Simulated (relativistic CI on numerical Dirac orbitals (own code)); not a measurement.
Sensitivity of the levels of Rf⁷²⁺ to α and to the nuclear radius

Computed by Dirac-Coulomb-Breit CI, orbitals from a KLI potential per configuration, derivatives by finite differences, unscaled Slater integrals, QED left out (own radial code, finite nucleus).

Configuration list (outside the closed core [Ar] 3d10): 4s2.4p2, 4s2.4p.4d, 4s.4p3, 4s2.4d2, 4s2.4p.4f, 4p4, 4s.4p2.4d, 4s2.4f2. Levels of other configurations are missing.

With x = (α/α₀)² − 1 an excitation energy changes as ω = ω₀ + qx; K = 2q/ω₀ is the relative enhancement. Terms are leading LS components, so labels can repeat. The field-shift factor is F = δν/δ⟨r²⟩ for the transition from the lowest level.

Lowest level 4s2.4p2 3P_0.

| Level | ω₀ (cm⁻¹) | q (cm⁻¹) | F (GHz/fm²) |
| --- | --- | --- | --- |
| 4s2.4p2 3P_1 | 4927938 | 7.85e+06 | -8710 |
| 4s2.4p2 1D_2 | 4981346 | 7.838e+06 | -8710 |
| 4s.4p3 3P°_2 | 6475371 | 8.321e+06 | -49900 |
| 4s.4p3 1P°_1 | 6668747 | 8.284e+06 | -47400 |
| 4s2.4p.4d 3F°_2 | 7076787 | 8.015e+06 | -8550 |
| 4s2.4p.4d 3D°_1 | 7353446 | 8.046e+06 | -11200 |
| 4s2.4p.4d 3P°_2 | 8166300 | 9.039e+06 | -8710 |
| 4s2.4p.4d 3F°_3 | 8182078 | 9.047e+06 | -8320 |
| 4s.4p2.4d 3D_1 | 8622838 | 8.509e+06 | -50100 |
| 4s.4p2.4d 3D_2 | 8679719 | 8.518e+06 | -50100 |
| 4s.4p2.4d 3D_3 | 9672774 | 9.528e+06 | -49400 |
| 4s.4p2.4d 3D_2 | 9787588 | 9.546e+06 | -49900 |
| 4s2.4p2 3P_2 | 9952573 | 1.565e+07 | -17700 |
| 4s2.4p2 1S_0 | 10075633 | 1.571e+07 | -17700 |
| 4s2.4p.4f 3G_3 | 10414386 | 9.037e+06 | -8150 |
| 4s2.4p.4f 3F_2 | 10505482 | 9.12e+06 | -8430 |
| 4s2.4p.4f 3D_3 | 10769397 | 9.34e+06 | -8650 |
| 4s2.4p.4f 3G_4 | 10771577 | 9.341e+06 | -8040 |
| 4s.4p3 3D°_2 | 11331284 | 1.614e+07 | -58300 |
| 4s.4p3 3D°_3 | 11463739 | 1.615e+07 | -58100 |
| 4s.4p3 3P°_0 | 11535627 | 1.612e+07 | -56600 |
| 4s.4p3 3P°_1 | 11658058 | 1.615e+07 | -56900 |
| 4s.4p3 1D°_2 | 11664849 | 1.611e+07 | -55100 |

At this charge energies of transitions that change n are usually good to better than 1 %, and those within a shell (Δn = 0) to a few per cent.

(1) Which transition from the lowest level has the largest |K|?

Answers

(1) 4s2.4p2 3P_1 at 4927938 cm⁻¹, K = 3.19.
